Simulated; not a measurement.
CH9B2NSi: where a starting geometry ends

The starting geometry of this gas-phase triplet was optimised with GFN2-xTB as a singlet; its bonds are those of `BNBC[SiH3]`.

```yaml
atoms:
  - { symbol: C, position_ang: [1.6576, 0.6184, -0.2138] }
  - { symbol: B, position_ang: [-1.7215, -1.0909, 0.8455] }
  - { symbol: B, position_ang: [0.3967, -0.3013, -0.3252] }
  - { symbol: N, position_ang: [-0.5216, -0.3687, 0.7548] }
  - { symbol: Si, position_ang: [1.2215, 2.3888, -0.7770] }
  - { symbol: H, position_ang: [-2.0547, -1.7544, -0.0573] }
  - { symbol: H, position_ang: [-2.3656, -1.0181, 1.8243] }
  - { symbol: H, position_ang: [-0.2718, 0.1857, 1.5646] }
  - { symbol: H, position_ang: [0.1580, -0.9076, -1.2988] }
  - { symbol: H, position_ang: [2.4838, 0.2737, -0.8348] }
  - { symbol: H, position_ang: [2.0339, 0.6918, 0.8085] }
  - { symbol: H, position_ang: [2.4154, 3.2308, -0.6272] }
  - { symbol: H, position_ang: [0.1508, 2.9405, 0.0629] }
  - { symbol: H, position_ang: [0.7929, 2.4051, -2.1772] }
```

Predict what it relaxes into with PBE0-D3(BJ)/def2-SVP.

A new bond forms, giving a structure given below by its coordinates. Distances that change by over a tenth: C1–B3 (1.56 → 1.76 Å). Contacts that close: B3–Si5 (2.85 → 2.15 Å).

The energy falls by 1.69 eV over 13 steps:

```json
{"step": "1", "E − E(last) (eV)": "1.691"}
{"step": "2", "E − E(last) (eV)": "1.049"}
{"step": "4", "E − E(last) (eV)": "0.337"}
{"step": "5", "E − E(last) (eV)": "0.159"}
{"step": "6", "E − E(last) (eV)": "0.091"}
{"step": "8", "E − E(last) (eV)": "0.010"}
{"step": "9", "E − E(last) (eV)": "0.004"}
{"step": "10", "E − E(last) (eV)": "0.003"}
{"step": "12", "E − E(last) (eV)": "0.000"}
{"step": "13", "E − E(last) (eV)": "0.000"}
```

Final geometry (Å):

```xyz
14

C     1.8133    0.4760   -0.1460
B    -1.4900   -1.1398    0.9018
B     0.1106    0.2450   -0.5295
N    -0.6835   -0.0071    0.6567
Si    1.0262    2.1738   -0.7609
H    -1.4879   -2.0465    0.1039
H    -2.1660   -1.1746    1.9053
H    -0.7060    0.7248    1.3629
H     0.0512   -0.4961   -1.4844
H     2.5057   -0.0281   -0.8308
H     2.0658    0.3702    0.9166
H     2.3861    2.8510   -0.4917
H     0.1269    2.9369    0.1692
H     0.8229    2.4080   -2.2240
```

No frequencies were run, so the end isn't proven a minimum. Open shells are spin-unrestricted. The triplet needn't be the ground state. Run with an electronic-structure code, 86 s on 2 threads of Intel(R) Xeon(R) Processor @ 2.70GHz, with other jobs on the host.
